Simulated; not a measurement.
Reactions of C₇H₈O₂, SMILES `Cc1cccc(O)c1O`.

Computed with an electronic-structure code on PBE0-D4/def2-TZVP structures; ΔE is electronic, products minus reactants. CBS: MP2 limit from def2 TZ/QZ plus the TZ coupled-cluster correction, frozen cores. This one scheme is used for every species, atoms too. For atomizations the MP2-based limit and the directly extrapolated one differ by several kJ/mol either way, and by 10 to 25 for some Ge, Se and Sn compounds, so smaller differences from it don't rank the levels. DFT in def2-TZVPP. No spin–orbit coupling; open shells (•) take unrestricted orbitals. Spin–orbit coupling would lower the free atoms: a little for C, O. Bonds to Ge are less sure, by a few kJ/mol each and by 10 to 20 or more in all where they break to atoms, as the def2 sets lack core-valence functions. Scalar relativity is left out up to krypton. Each species was taken in one conformer, which may not be the lowest.

```json
{"reaction": "`Cc1cccc(O)c1O` + H₂ → `Cc1cccc(O)c1` + H₂O", "CCSD/CBS(def2) (eV)": "-0.88", "ωB97X-V (eV)": "-0.72", "r2SCAN-D4 (eV)": "-0.66"}
{"reaction": "`Cc1cccc(O)c1O` + H₂ → `Oc1ccccc1O` + CH₄", "CCSD/CBS(def2) (eV)": "-0.62", "ωB97X-V (eV)": "-0.58", "r2SCAN-D4 (eV)": "-0.58"}
{"reaction": "`Cc1cccc(O)c1O` → `Cc1ccc(O)c(O)c1`", "CCSD/CBS(def2) (eV)": "0.05", "ωB97X-V (eV)": "0.05", "r2SCAN-D4 (eV)": "0.05"}
{"reaction": "`Cc1cccc(O)c1O` + `CO[SiH](F)S` → `CO[SiH](F)SC` + `Oc1ccccc1O`", "CCSD/CBS(def2) (eV)": "0.22", "ωB97X-V (eV)": "0.22", "r2SCAN-D4 (eV)": "0.22"}
{"reaction": "`Cc1cccc(O)c1O` → `[CH2]` (triplet) + `Oc1ccccc1O`", "CCSD/CBS(def2) (eV)": "4.52", "ωB97X-V (eV)": "4.75", "r2SCAN-D4 (eV)": "4.41"}
{"reaction": "`Cc1cccc(O)c1O` + H₂ → `Cc1ccccc1O` + H₂O", "CCSD/CBS(def2) (eV)": "-0.90", "ωB97X-V (eV)": "-0.74", "r2SCAN-D4 (eV)": "-0.68"}
{"reaction": "`Cc1cccc(O)c1O` + `O[SiH2][S][GeH3]` → `CO[SiH2][S][GeH3]` + `Oc1ccccc1O`", "CCSD/CBS(def2) (eV)": "0.70", "ωB97X-V (eV)": "0.65", "r2SCAN-D4 (eV)": "0.70"}
{"reaction": "`Cc1cccc(O)c1O` → 7 C• + 8 H• + 2 O•", "CCSD/CBS(def2) (eV)": "79.46", "ωB97X-V (eV)": "81.23", "r2SCAN-D4 (eV)": "81.89"}
{"reaction": "`Cc1cccc(O)c1O` + CH₄ → `Cc1cccc(O)c1C` + H₂O", "CCSD/CBS(def2) (eV)": "-0.19", "ωB97X-V (eV)": "-0.07", "r2SCAN-D4 (eV)": "-0.02"}
```

Question: Give the CCSD(T)/CBS values in the same order. (Best estimate.)

Answer: Computed: -0.82, -0.57, 0.05, 0.22, 4.64, -0.85, 0.72, 81.05, -0.20 eV.

Largest T1 diagnostic: 0.012, for `Oc1ccccc1O`.

Wall-clock times of runs on species here (2 to 19 atoms): PBE0-D4/def2-TZVPP single point (14 runs), 0.05 to 9.5 s each on 2 to 4 threads, plus one NVIDIA H100 GPU for 8 of the runs; wB97X-V/def2-TZVPP single point (14 runs), 0.15 to 12 s each on 2 to 4 threads, plus one NVIDIA H100 GPU for 8 of the runs; CCSD(T)/def2-TZVPP single point (14 runs), 0.1 to 95 s each on 2 to 4 threads, plus one NVIDIA H100 GPU for 8 of the runs; PBE0-D4/def2-TZVP vibrational analysis (9 runs), 0.15 s to 3.3 min each on 2 to 4 threads, plus one NVIDIA H100 GPU for 3 of the runs. They ran on various AMD EPYC and Intel Xeon processors (where recorded). Some hosts and some GPUs were shared with other jobs. The program was a development build.
